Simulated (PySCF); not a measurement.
## NMR data sheet: C6H13NOSi

* Formula: C6H13NOSi
* SMILES: C=NC(=O)[C@@H]([SiH3])C(C)C
* InChI: InChI=1S/C6H13NOSi/c1-4(2)5(9)6(8)7-3/h4-5H,3H2,1-2,9H3/t5-/m0/s1
* Point group of the computed structure: C1
* Degrees of unsaturation: 2
* Carbon signals: 6
* Proton signals: 7

Molfile (atoms numbered from 1):
```
C6H13NOSi
     RDKit          3D

 22 21  0  0  0  0  0  0  0  0999 V2000
    3.1739   -1.1255   -0.5834 C   0  0  0  0  0  0  0  0  0  0  0  0
    2.0215   -0.9020   -1.0026 N   0  0  0  0  0  0  0  0  0  0  0  0
    1.1695    0.1575   -0.9317 C   0  0  0  0  0  0  0  0  0  0  0  0
    1.1271    1.0370   -1.7630 O   0  0  0  0  0  0  0  0  0  0  0  0
    0.2015    0.0481    0.2188 C   0  0  1  0  0  0  0  0  0  0  0  0
    0.7361    1.4605    1.4009 Si  0  0  0  0  0  4  0  0  0  0  0  0
   -1.2388    0.1719   -0.2961 C   0  0  0  0  0  0  0  0  0  0  0  0
   -1.5760   -1.0250   -1.1849 C   0  0  0  0  0  0  0  0  0  0  0  0
   -2.2398    0.2688    0.8498 C   0  0  0  0  0  0  0  0  0  0  0  0
    3.7764   -0.4039   -0.0298 H   0  0  0  0  0  0  0  0  0  0  0  0
    3.6142   -2.0975   -0.7704 H   0  0  0  0  0  0  0  0  0  0  0  0
    0.3289   -0.9225    0.7077 H   0  0  0  0  0  0  0  0  0  0  0  0
    2.1972    1.4272    1.5257 H   0  0  0  0  0  0  0  0  0  0  0  0
    0.3012    2.7407    0.8573 H   0  0  0  0  0  0  0  0  0  0  0  0
    0.1607    1.2036    2.7219 H   0  0  0  0  0  0  0  0  0  0  0  0
   -1.2979    1.0810   -0.9032 H   0  0  0  0  0  0  0  0  0  0  0  0
   -0.8822   -1.0884   -2.0197 H   0  0  0  0  0  0  0  0  0  0  0  0
   -2.5840   -0.9300   -1.5831 H   0  0  0  0  0  0  0  0  0  0  0  0
   -1.5174   -1.9520   -0.6166 H   0  0  0  0  0  0  0  0  0  0  0  0
   -3.2550    0.2654    0.4588 H   0  0  0  0  0  0  0  0  0  0  0  0
   -2.0981    1.1841    1.4199 H   0  0  0  0  0  0  0  0  0  0  0  0
   -2.1296   -0.5795    1.5228 H   0  0  0  0  0  0  0  0  0  0  0  0
  1  2  2  0
  2  3  1  0
  3  4  2  0
  3  5  1  0
  5  6  1  0
  5  7  1  0
  7  8  1  0
  7  9  1  0
  1 10  1  0
  1 11  1  0
  5 12  1  1
  6 13  1  0
  6 14  1  0
  6 15  1  0
  7 16  1  0
  8 17  1  0
  8 18  1  0
  8 19  1  0
  9 20  1  0
  9 21  1  0
  9 22  1  0
M  END
```

Theoretical values (PySCF 2.14): NMR shieldings at PBE0/pcSseg-1/GIAO, geometry: GFN2-xTB. Fast rotation and ring inversion assumed for equivalent nuclei, non-relativistic Hamiltonian, gas phase, single conformer.

Chemical shifts δ = σref − σ; ¹H (σ = 31.72 ppm), ¹³C (σ = 186.93 ppm), ²⁹Si (σ = 349.16 ppm) against TMS; ¹⁵N (σ = 267.73 ppm) vs NH3; ¹⁷O (σ = 336.08 ppm) against H2O, all at this level.

| carbon | δC, type | δH (multiplicity) | HMBC from (2–3 bonds) | span of the C tensor (ppm) |
| --- | --- | --- | --- | --- |
| C1 | 144.9, CH2 | H10 7.53 (d); H11 7.12 (d) | – | 173 |
| C3 | 185.2, C | – | H10, H11, H13/H14/H15, H16, H12 | 178 |
| C5 | 46.7, CH | 1.58 (m) | H13/H14/H15, H16, H17/H18/H19, H20/H21/H22 | 47 |
| C7 | 34.2, CH | 2.41 (m) | H13/H14/H15, H12, H17/H18/H19, H20/H21/H22 | 19 |
| C8 | 26.0, CH3 | 1.15 (d) | H16, H12, H20/H21/H22 | 42 |
| C9 | 24.4, CH3 | 1.06 (d) | H16, H12, H17/H18/H19 | 34 |

Other nuclei:
```tsv
atoms	nucleus	environment	δ (ppm)	σ (ppm)
H13/H14/H15	¹H	hydrogen on a silicon bonded to C	3.82	27.90
Si6	²⁹Si	silicon bonded to C, 3 H	-76.4	425.6
N2	¹⁵N	imine nitrogen	429.9	-162.2
O4	¹⁷O	amide-type carbonyl oxygen	472.6	-136.5
```

1. Carbon types of the structure: 1 × C, 2 × CH, 1 × CH2, 2 × CH3, leaving 3 H on heteroatoms.
2. δC 185.2: amide carbonyl carbon; it is a carbonyl in resonance with an O or N lone pair, the region of acids, esters and amides.
3. δC 144.9: C=N carbon.
4. δC 46.7: sp3 CH bonded to Si, α to a carbonyl; α to the electron-withdrawing carbonyl group.
5. δC 34.2: sp3 CH; saturated and bonded to C and H only.
6. δH 1.15, 1.06: hydrogen on a methyl carbon; far from electronegative atoms and π systems.

Shifts are as computed. Against solution values, carbons near 30 ppm lie about +3 ppm off and those near 130 ppm about +5 ppm. Of 1211 compounds with measured shifts, 218 miss one by over three times the rms of a fit or turn the order of signals round; such compounds aren't used in these exercises. Unscaled 17O shifts of doubly bonded oxygen tend to come out too high, by tens of ppm or more. Experimental scales use liquid or dissolved standards, which lie at an offset from isolated NH3 (liquid NH3: subtract about 20 ppm) and H2O (liquid H2O: subtract about 36 ppm). Unscaled 15N shifts of sp2 nitrogen come out 20 to 40 ppm too high even then. No couplings were computed; multiplicities are counted from neighbouring protons, with m where these are inequivalent, close in shift, in a saturated or five-membered ring or joined by F or P, and br s for small geminal =CH2 splittings.

Run time: the PBE0/pcSseg-1 NMR shielding run behind this (22 atoms in its input) needed 59 s of wall time on one thread of Arm Neoverse V1, with a peak memory of 1.1 GiB. The host was shared with other jobs, which can slow a run.
